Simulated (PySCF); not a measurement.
C9H7 (charge -1).
Numbering: `[cH:1]1[cH:2][cH:3][c:4]2[cH-:5][cH:6][cH:7][c:8]2[cH:9]1`

NICS is the negative of the GIAO shielding at a point without a nucleus: at the ring centre (0) and 1 Å above and below it (1); zz is the component along the ring normal. Level: GIAO PBE0/pcSseg-1 (PySCF, non-relativistic, gas phase) on the GFN2-xTB geometry, one conformer.

Rings: 1. C1–C2–C3–C4–C8–C9; 2. C4–C5–C6–C7–C8.

| set | NICS(0) | NICS(1), two faces | NICS(1)zz, two faces |
| --- | --- | --- | --- |
| P | -16.1 | -15.5 / -15.5 | -40.8 / -40.8 |
| Q | -9.3 | -11.0 / -11.0 | -27.7 / -27.7 |

Which set (ppm) belongs to which ring?

P = 2, Q = 1.
- 1 (6-membered carbocycle; formal bonds all aromatic): mean NICS(1)zz -27.7 ppm, shielded. For a flat ring without four-coordinate atoms the NICS criterion counts such a value as aromatic, though in fused rings the probe also feels the neighbouring ring.
- 2 (5-membered carbocycle; formal bonds all aromatic): mean NICS(1)zz -40.8 ppm, shielded. The ring is flat and has no four-coordinate atom; by the NICS criterion it is aromatic, though in fused rings the probe also feels the neighbouring ring.

How do the rings differ in shape?

```
ring                          bond lengths (Å)  rms pucker (Å)  HOMA  nearest outside atom to a NICS(1) probe (Å)
   1  1.404, 1.376, 1.397, 1.450, 1.397, 1.376            0.00  0.81                                hydrogen 2.67
   2         1.400, 1.393, 1.393, 1.400, 1.450            0.00  0.78                                hydrogen 2.47
```

HOMA = 1 − mean of α(R − Ropt)² over the ring bonds, with Krygowski's 1993 parameters (CC: Ropt 1.388 Å, α 257.7 Å⁻²).

Hardware: one thread, x86-64 server (shared host). Cost: 38 s wall. This is the whole shielding run at PBE0/pcSseg-1, SCF included.
